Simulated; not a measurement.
Ionisation ladder of plutonium, from Pu LXVII to Pu LXXXVIII. Each ion is in the ground configuration listed by NIST, and IE = E(next ion) - E(this ion). Calculated with a radial shooting solver on a logarithmic mesh with Libxc functionals: scalar-relativistic Kohn-Sham, PBE, spin-polarised, spherical densities, finite nucleus; open shells are filled with parallel spins first (spin-orbit coupling, left out, can overturn this in heavy ions); Fermi nuclear charge, rms radius 5.8948 fm.

| species | configuration | E (hartree) | IE, Delta-SCF (eV) | -e(HOMO) (eV) | HOMO | IE, NIST (eV) | kind | error (eV) |
|---|---|---|---|---|---|---|---|---|
| Pu LXVII | [Ar] 3d10 | -25591.1877 | 7915.2 | 7833.8 | 3d | 7830 | theory | +85.2 |
| Pu LXVIII | [Ar] 3d9 | -25300.3099 | 8089.2 | 8007.3 | 3d down | 7990 | theory | +99.2 |
| Pu LXIX | [Ar] 3d8 | -25003.0375 | 8264.0 | 8181.8 | 3d down | 8170 | theory | +94.0 |
| Pu LXX | [Ar] 3d7 | -24699.3395 | 8439.5 | 8357.0 | 3d down | 8360 | theory | +79.5 |
| Pu LXXI | [Ar] 3d6 | -24389.1919 | 8615.4 | 8532.8 | 3d down | 8540 | theory | +75.4 |
| Pu LXXII | [Ar] 3d5 | -24072.5801 | 8842.4 | 8756.9 | 3d up | 8710 | theory | +132.4 |
| Pu LXXIII | [Ar] 3d4 | -23747.6273 | 9024.6 | 8938.6 | 3d up | 9130 | theory | -105.4 |
| Pu LXXIV | [Ar] 3d3 | -23415.9799 | 9207.6 | 9121.2 | 3d up | 9310 | theory | -102.4 |
| Pu LXXV | [Ar] 3d2 | -23077.6081 | 9391.2 | 9304.5 | 3d up | 9520 | theory | -128.8 |
| Pu LXXVI | [Ar] 3d1 | -22732.4896 | 9575.1 | 9488.3 | 3d up | 9700 | theory | -124.9 |
| Pu LXXVII | [Ar] | -22380.6123 | 10533.9 | 10460.1 | 3p | 10230 | theory | +303.9 |
| Pu LXXVIII | [Ne] 3s2 3p5 | -21993.4978 | 10696.5 | 10623.2 | 3p down | 10390 | theory | +306.5 |
| Pu LXXIX | [Ne] 3s2 3p4 | -21600.4072 | 10856.3 | 10784.3 | 3p down | 10570 | theory | +286.3 |
| Pu LXXX | [Ne] 3s2 3p3 | -21201.4444 | 11067.5 | 10990.9 | 3p up | 10730 | theory | +337.5 |
| Pu LXXXI | [Ne] 3s2 3p2 | -20794.7229 | 11233.1 | 11157.0 | 3p up | 12060 | theory | -826.9 |
| Pu LXXXII | [Ne] 3s2 3p1 | -20381.9157 | 11395.7 | 11321.0 | 3p up | 12260 | theory | -864.3 |
| Pu LXXXIII | [Ne] 3s2 | -19963.1303 | 12706.5 | 12633.3 | 3s | 12660 | theory | +46.5 |
| Pu LXXXIV | [Ne] 3s1 | -19496.1767 | 12890.8 | 12816.5 | 3s up | 12840 | theory | +50.8 |
| Pu LXXXV | [Ne] | -19022.4487 | 27619 | 27413 | 2p | 26480 | theory | +1138.9 |
| Pu LXXXVI | [He] 2s2 2p5 | -18007.4728 | 28061 | 27856 | 2p down | 26920 | theory | +1140.9 |
| Pu LXXXVII | [He] 2s2 2p4 | -16976.2546 | 28495 | 28295 | 2p down | 27400 | theory | +1094.8 |
| Pu LXXXVIII | [He] 2s2 2p3 | -15929.0884 | 29078 | 28864 | 2p up | 27840 | theory | +1238.4 |

Reference values: NIST Atomic Spectra Database (exp. = measured, semi-emp. = semi-empirical, theory = theoretical value adopted there). The ionisation energy per charge of the ion left behind rises most, in proportion, at Pu LXXXV ([Ne]), from 153.46 to 324.93 eV. Open shells are spherical and high-spin; term and fine-structure splittings are not resolved. Spin-orbit splitting is averaged out at the scalar-relativistic level.

Cost: 23 timed runs behind this took 0.06 to 0.14 s of wall time each (median 0.11 s), on one thread (processor not recorded).
